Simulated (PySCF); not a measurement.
Finite-field polarisability of S (sulfur, neutral)

[Ne] 3s2 3p4, high-spin 3P determinant. All numbers are calculated (PySCF 2.14, the non-relativistic Hamiltonian (point nucleus), in dyall-acv3z (19s12p6d4f, 113 functions)). Frozen: [Ne]. Energy changes in a uniform field (μhartree):

| axis | F (au) | HF | MP2 | CCSD | CCSD(T) |
| --- | --- | --- | --- | --- | --- |
| x | 0.0034 | -102.801 | -104.243 | -103.670 | -104.170 |
| x | 0.0068 | -411.321 | -417.110 | -414.823 | -416.825 |
| y | 0.0031 | -101.492 | -104.462 | -103.945 | -104.830 |
| y | 0.0062 | -406.246 | -418.173 | -416.101 | -419.655 |

By symmetry the remaining axis equals x.

Derive α along x at CCSD(T) from the two fields.

With ΔE = −αF²/2 − γF⁴/24, α = −(16 ΔE(F) − ΔE(2F))/(6F²) = 18.02 bohr³.

And the mean polarisability at each level?

The components xx, yy, zz at CCSD(T) are 18.02, 21.81, 18.02, the third axis being equal by symmetry to one of the two computed. Means: HF 18.89, MP2 19.27, CCSD 19.17, CCSD(T) 19.28 bohr³. Reference: 19.4 ± 0.1 bohr³ (recommended; Schwerdtfeger and Nagle, table of static dipole polarizabilities (2023 update)).
